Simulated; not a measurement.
Trial structure: CH6F2Si2 (intended: SMILES FC[Si@H](F)[SiH3]), positions of F1 and Si3 exchanged.

```xyz
11

F     -0.2941    -0.5406    -0.5945
C     -1.5217     0.6981     0.0716
Si    -1.6326     0.5489     1.4407
F     -0.8097    -2.1020    -0.2216
Si     1.7068    -0.1765     0.3282
H     -1.1735     1.7252    -0.1617
H     -2.5111     0.5270    -0.4000
H     -0.1927    -0.3921    -2.0537
H      2.6735    -1.1510    -0.1987
H      2.1519     1.1864     0.0023
H      1.6032    -0.3234     1.7875
```
Charge 0, spin multiplicity 1.

### Question
What does the optimisation end at, by PBE0/def2-TZVP, restricted as run?

### Answer
After 46 energy evaluations the energy has fallen by 384.8 kcal/mol and it ends as a complex of CH5FSi2 + FH (closest contact C2···H8 2.0 Å), SMILES C=[Si](F)[SiH3].F. Against the start: Newly counted as bonds: F1–H8 (1.47 → 0.94 Å), Si3–F4 (3.24 → 1.59 Å), Si3–Si5 (3.59 → 2.33 Å). The end point (C1): minimum of the loosely bound pieces.

Final geometry:
```xyz
11

F     -0.3145    -0.2053    -2.7981
C     -1.5511     0.7138    -0.2785
Si    -0.5802    -0.4009     0.5599
F     -1.1565    -1.8225     0.9854
Si     1.6853    -0.1875     1.0514
H     -1.1447     1.6997    -0.4845
H     -2.6045     0.5768    -0.4951
H     -0.7394     0.0371    -1.9902
H      2.4353    -1.2612     0.3563
H      2.0984     1.1539     0.5743
H      1.8719    -0.3037     2.5192
```

Another start of this set ends 20.1 kcal/mol lower at this level (the intended structure, SMILES FC[Si@H](F)[SiH3]; C1). Distances between the pieces and their soft modes are only loosely converged. Bonds are judged by distance (1.2 times the sum of covalent radii, 1.32 for bridging hydrogen, 1.5 where pieces are held stiffly; atoms across a flat four-ring of two O, N, S or halogen bridges, and doubly bridged s-block atoms, are not joined).
